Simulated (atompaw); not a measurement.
## Building the PAW (atompaw) potential for technetium (LDA (PW92), scalar-relativistic).

technetium (Tc), PAW, made with atompaw 4.2.0.5 (LDA (PW92), scalar-relativistic). Core [Kr], reference 4d5 5s2 5p0. Waves: 5s (bound): rc 3.00 bohr; 5s channel at 2.9 Ry: rc 3.00 bohr; 5p (bound, empty): rc 3.00 bohr; 5p channel at 1.85 Ry: rc 3.00 bohr; 4d (bound): rc 3.00 bohr; 4d channel at 1.1 Ry: rc 3.00 bohr; 4f channel at 0.1 Ry: rc 3.00 bohr. Local part: ultrasoft scheme with l = 4 at 1 Ry, radius 2.00 bohr. Core correction: smooth core density matched at 1.90 bohr. Augmentation charge: besselshape compensation charge, radius 2.35 bohr; PAW radius 3.00 bohr; waves and projectors: custom polynom vanderbiltortho.

Is a potential produced?

No. atompaw 4.2.0.5 stopped with "atompaw: The overlap operator has at least one negative eigenvalue!": the overlap operator built from these waves and projectors is not positive definite.

Time and hardware: the atompaw run behind this lasted 17 s of wall time on one thread (processor not recorded).
